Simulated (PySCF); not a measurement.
Ga(H)(F)2(NH3) (F₂GaH₄N), SMILES N.[GaH]([F])[F] (of its parts, which are bonded in the computed structure), neutral, multiplicity 1. Coordinates come from a PBE-D3(BJ)/def2-SVP optimisation.

All values below come from PBE-D3(BJ)/def2-SVP run with PySCF 2.14.0.

Harmonic wavenumbers (cm⁻¹): 102, 155, 158, 193, 361, 510, 539, 618, 623, 638, 666, 1117, 1549, 1578, 1967, 3375, 3501, 3524. Rotational constants (GHz): 4.856, 4.490, 3.166; symmetry number 1.

Work out the zero-point energy and the ideal-gas rigid-rotor harmonic-oscillator thermochemistry at 298.15 K and 1 atm.

ZPE = ½ Σ hcν = ½ × 21175 cm⁻¹ = 126.66 kJ/mol. H − E(el) = 146.88 kJ/mol. Entropy in J/(mol K): translation 169.04, rotation 108.56, vibration 61.79, total 339.38. G − E(el) = 45.70 kJ/mol. Cp = 99.18 J/(mol K). Modes under 150 cm⁻¹ make the vibrational entropy uncertain.
